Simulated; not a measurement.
Consider the β-hydride elimination: `BOC(C)C` → BH₃ + `CC(C)=O`.

Program: an electronic-structure code. Geometries: PBE0-D4/def2-TZVP. ΔE: electronic, gas phase. CBS: MP2 limit from def2 TZ/QZ plus the TZ coupled-cluster correction, frozen cores. This one scheme is used for every species. Each species was taken in one conformer, which may not be the lowest.

```csv
species,SCS-MP2/def2-TZVPP energy (Eh)
`BOC(C)C`,-219.38704
BH₃,-26.52681
`CC(C)=O`,-192.77690
```

Problem. Work out ΔE.

Solution. ΔE = (-26.52681) + (-192.77690) − (-219.38704) = 0.08333 Eh = +52.3 kcal/mol. CCSD(T)/CBS gives +54.5 kcal/mol.

Largest T1 diagnostic among the species: 0.013.

Leaving LDA and LC-ωPBE aside and taking each functional with its dispersion term where it has one, the values, not all of them listed here, spread over 6.6 kcal/mol, from BLYP-D4 to PBE-QIDH. LDA lies +13.9 kcal/mol from PBE without D4. At CCSD(T), def2-SVP lies +0.9 kcal/mol from the extrapolated value and def2-TZVPP −0.8 kcal/mol. From r2SCAN to r2SCAN0 (25 % exact exchange), in def2-TZVPP and without D4, ΔE moves by +1.7 kcal/mol.

Wall times of runs on species here (4 to 14 atoms): BLYP-D4/def2-TZVPP single point (3 runs), 0.55 to 2.5 s each; PBE0-D4/def2-TZVP vibrational analysis (3 runs), 3.5 s to 2.8 min each. They ran on 2 to 4 threads (processor not recorded). The program was a development build.
